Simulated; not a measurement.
All-electron atom: neutral flerovium in [Rn] 5f14 6d10 7s2 7p2 (a chosen configuration; the ground configuration is not known).

Method: scalar-relativistic Kohn-Sham, PBE, spin-polarised, spherical densities, finite nucleus; open shells are filled with parallel spins first (spin-orbit coupling, left out, can overturn this in heavy ions); Fermi nuclear charge, rms radius 6.1 fm (estimated from 0.836 A^(1/3) + 0.57 fm); computed with a radial shooting solver on a logarithmic mesh with Libxc functionals.

Energy parts (hartree):
| part | energy |
|---|---|
| total | -49230.8270 |
| kinetic | 66227.2186 |
| electron-nucleus | -132156.3775 |
| Hartree | 17404.7904 |
| exchange-correlation | -706.4585 |

Orbitals (lengths in bohr, moments of r in powers of bohr; r(max) is where P^2 peaks):
| orbital | occ. | eigenvalue (hartree) | r(max) | <r^2> | <r^4> |
|---|---|---|---|---|---|
| 1s up | 1 | -7417.032 | 0.005008 | 0.0001318 | 5.535e-08 |
| 1s down | 1 | -7417.032 | 0.005008 | 0.0001318 | 5.535e-08 |
| 2s up | 1 | -1523.702 | 0.03307 | 0.001911 | 6.645e-06 |
| 2s down | 1 | -1523.702 | 0.03307 | 0.001911 | 6.645e-06 |
| 2p up | 3 | -1129.394 | 0.03107 | 0.002035 | 8.417e-06 |
| 2p down | 3 | -1129.394 | 0.03107 | 0.002035 | 8.417e-06 |
| 3s up | 1 | -410.2377 | 0.09615 | 0.01249 | 0.0002379 |
| 3s down | 1 | -410.2375 | 0.09615 | 0.01249 | 0.0002379 |
| 3p up | 3 | -305.3325 | 0.1054 | 0.01526 | 0.0003652 |
| 3p down | 3 | -305.3323 | 0.1054 | 0.01526 | 0.0003652 |
| 3d up | 5 | -244.0225 | 0.08758 | 0.01310 | 0.0002972 |
| 3d down | 5 | -244.0223 | 0.08758 | 0.01310 | 0.0002972 |
| 4s up | 1 | -118.2868 | 0.2134 | 0.05575 | 0.004427 |
| 4s down | 1 | -118.2866 | 0.2134 | 0.05575 | 0.004427 |
| 4p up | 3 | -84.37652 | 0.2406 | 0.07157 | 0.007388 |
| 4p down | 3 | -84.37624 | 0.2406 | 0.07157 | 0.007388 |
| 4d up | 5 | -61.07136 | 0.2436 | 0.07731 | 0.009011 |
| 4d down | 5 | -61.07108 | 0.2436 | 0.07731 | 0.009011 |
| 4f up | 7 | -39.76772 | 0.2049 | 0.06955 | 0.008092 |
| 4f down | 7 | -39.76745 | 0.2049 | 0.06955 | 0.008092 |
| 5s up | 1 | -31.26806 | 0.4243 | 0.2136 | 0.06311 |
| 5s down | 1 | -31.26756 | 0.4243 | 0.2136 | 0.06311 |
| 5p up | 3 | -19.93565 | 0.4888 | 0.2898 | 0.1177 |
| 5p down | 3 | -19.93520 | 0.4888 | 0.2898 | 0.1177 |
| 5d up | 5 | -11.39090 | 0.5370 | 0.3700 | 0.1993 |
| 5d down | 5 | -11.39029 | 0.5370 | 0.3700 | 0.1993 |
| 6s up | 1 | -5.96386 | 0.8345 | 0.8673 | 1.048 |
| 6s down | 1 | -5.96248 | 0.8345 | 0.8674 | 1.048 |
| 5f up | 7 | -3.61423 | 0.5881 | 0.5238 | 0.4497 |
| 5f down | 7 | -3.61336 | 0.5881 | 0.5238 | 0.4495 |
| 6p up | 3 | -2.84523 | 1.015 | 1.367 | 2.693 |
| 6p down | 3 | -2.84423 | 1.016 | 1.365 | 2.682 |
| 6d up | 5 | -0.63038 | 1.295 | 2.776 | 12.96 |
| 6d down | 5 | -0.62211 | 1.293 | 2.713 | 12.22 |
| 7s up | 1 | -0.57707 | 1.892 | 5.359 | 43.87 |
| 7s down | 1 | -0.55053 | 1.875 | 5.220 | 41.54 |
| 7p up | 2 | -0.13334 | 2.850 | 14.67 | 373.9 |
| 7p down | 0 | -0.09018 | 2.821 | 14.50 | 372.2 |

The highest occupied level is 7p up at -3.628 eV. The density falls to 0.001 e/bohr^3 at r = 4.83 bohr. Spin moment in Bohr magnetons: 2. Summed over all electrons, <r^2> = 93.04 bohr^2, which gives a Langevin (diamagnetic) susceptibility term of -73.7 x 10^-6 cm^3/mol. The spin density at the nucleus is -110.5 e/bohr^3 (1s -2.4, 2s 1.3, 3s 0.6, 4s 0.0, 5s 0.7, 6s 2.5, 7s -113.2). The electron density at the nucleus is 4.888e+07 e/bohr^3 (large components only).

Time and hardware: the calculation behind this took 0.37 s on one thread of Arm Neoverse V2. The host was shared with other jobs.
